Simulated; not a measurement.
Reaction (substitution at a C–C bond): `CN(C)CCCN` + NH₃ → `NCCN` + `CN(C)C`

Isolated molecules relaxed with PBE0-D4/def2-TZVP; ΔE leaves out vibrations. CBS: MP2 limit from def2 TZ/QZ plus the TZ coupled-cluster correction, frozen cores. This one scheme is used for every species. DFT in def2-TZVPP. B3LYP here is the variant with VWN-RPA as its local correlation; programs differ in this. One conformer a species, not always the lowest.

`CN(C)CCCN`:

Z-matrix (Å, degrees):
```
C
N 1 1.442
H 1 1.106 2 112.9
H 1 1.092 2 109.8 3 120.7
H 1 1.093 2 109.9 3 -120.3
C 2 1.451 1 111.5 3 -63.3
C 2 1.442 1 110.9 3 63.0
C 6 1.520 2 113.1 1 -160.8
H 6 1.092 2 107.7 1 -42.0
H 6 1.107 2 111.1 1 75.1
H 7 1.092 2 109.8 1 57.0
H 7 1.107 2 112.6 1 -63.3
H 7 1.091 2 110.8 1 175.7
C 8 1.520 6 112.7 2 63.8
H 8 1.097 6 108.3 2 -174.9
H 8 1.094 6 110.9 2 -59.1
N 14 1.457 8 110.6 6 64.7
H 14 1.093 8 108.2 6 -53.3
H 14 1.101 8 109.2 6 -169.7
H 17 1.011 14 110.9 8 -169.1
H 17 1.013 14 110.5 8 72.5
```

NH₃:

Cartesian coordinates in Å:
```
N 0.263 -0.069 0.074
H 0.146 0.934 0.001
H 0.008 -0.464 -0.823
H -0.417 -0.400 0.748
```

`NCCN`:

Z-matrix (Å, degrees):
```
C
C 1 1.521
N 1 1.455 2 110.8
H 1 1.104 2 108.9 3 125.5
H 1 1.095 2 108.6 3 -118.7
N 2 1.452 1 115.9 3 -60.1
H 2 1.095 1 108.8 3 177.5
H 2 1.094 1 108.6 3 61.3
H 3 1.013 1 110.3 2 71.9
H 3 1.012 1 110.8 2 -170.3
H 6 1.013 2 111.4 1 -54.7
H 6 1.012 2 110.9 1 65.6
```

`CN(C)C`:

Cartesian coordinates in Å:
```
C 0.915 -1.001 0.239
N -0.275 -0.192 0.335
C -1.023 -0.205 -0.898
C 0.034 1.154 0.750
H 1.432 -1.019 1.201
H 0.648 -2.027 -0.022
H 1.625 -0.629 -0.524
H -1.292 -1.231 -1.160
H -0.459 0.227 -1.747
H -1.945 0.368 -0.781
H 0.551 1.138 1.712
H -0.888 1.728 0.869
H 0.678 1.689 0.026
```

| level | ΔE (kJ/mol) | difference from CCSD(T)/CBS |
| --- | --- | --- |
| revPBE-D4 | 36.8 | -4.5 |
| r2SCAN-D4 | 36.2 | -5.1 |
| B3LYP-D4 | 35.3 | -6.0 |
| r2SCANh-D4 | 36.7 | -4.6 |
| r2SCAN0-D4 | 37.3 | -4.0 |
| ωB97M-V | 38.9 | -2.4 |
| PBE0 | 31.0 | -10.3 |
| r2SCAN0 | 34.2 | -7.1 |
| CCSD(T)/def2-SVP | 37.0 | -4.3 |
| HF/def2-TZVPP | 22.8 | -18.5 |
| MP2/def2-TZVPP | 45.1 | 3.8 |
| CCSD/def2-TZVPP | 38.6 | -2.7 |
| CCSD(T)/def2-TZVPP | 40.9 | -0.4 |
| MP2/def2-QZVPP | 45.2 | 3.9 |
| SCS-MP2/def2-QZVPP | 39.5 | -1.8 |
| CCSD/CBS(def2) | 39.0 | -2.3 |
| CCSD(T)/CBS | 41.3 | 0 |

Largest T1 diagnostic among the species: 0.009.

The D4 term adds +9.6 kJ/mol with B3LYP and +6.2 kJ/mol with PBE0; it sums over pairs of atoms, weighted by their polarisabilities, and B3LYP, whose exchange is more repulsive, gets the larger term. Leaving LDA and LC-ωPBE aside and taking each functional with its dispersion term where it has one, the values, not all of them listed here, spread over 6.1 kJ/mol, from B2PLYP to ωB97M-V. LDA lies +8.4 kJ/mol from PBE without D4. From BLYP to BHLYP (50 % exact exchange), in def2-TZVPP and without D4, ΔE moves by +4.9 kJ/mol.

CCSD(T)/CBS has its own doubt, a few kJ/mol and more with outer-core shells, so smaller differences from it don't rank the levels.

Wall times of runs on species here (4 to 21 atoms): revPBE-D4/def2-TZVPP single point (4 runs), 0.56 to 2.1 s each on 2 to 4 threads, plus one NVIDIA H100 GPU for one of the runs; PBE-D4/def2-TZVPP single point (4 runs), 1.1 to 2.6 s each on 2 to 4 threads, plus one NVIDIA H100 GPU for one of the runs; B3LYP-D4/def2-TZVPP single point (4 runs), 0.83 to 4.3 s each on 2 to 4 threads, plus one NVIDIA H100 GPU for one of the runs; B97M-V/def2-TZVPP single point (4 runs), 1.2 to 6.5 s each on 2 to 4 threads, plus one NVIDIA H100 GPU for one of the runs; PBE0-D4/def2-TZVP relaxation (4 runs), 2.4 to 18 s each on 2 to 4 threads, plus one NVIDIA H100 GPU for one of the runs; PBE0-D4/def2-TZVP vibrational analysis (3 runs), 7.5 s to 2.4 min each on 2 to 4 threads. They ran on various AMD EPYC, Arm Neoverse and Intel Xeon processors. The hosts and some GPUs were shared, so the times are rough. The program was a development build.
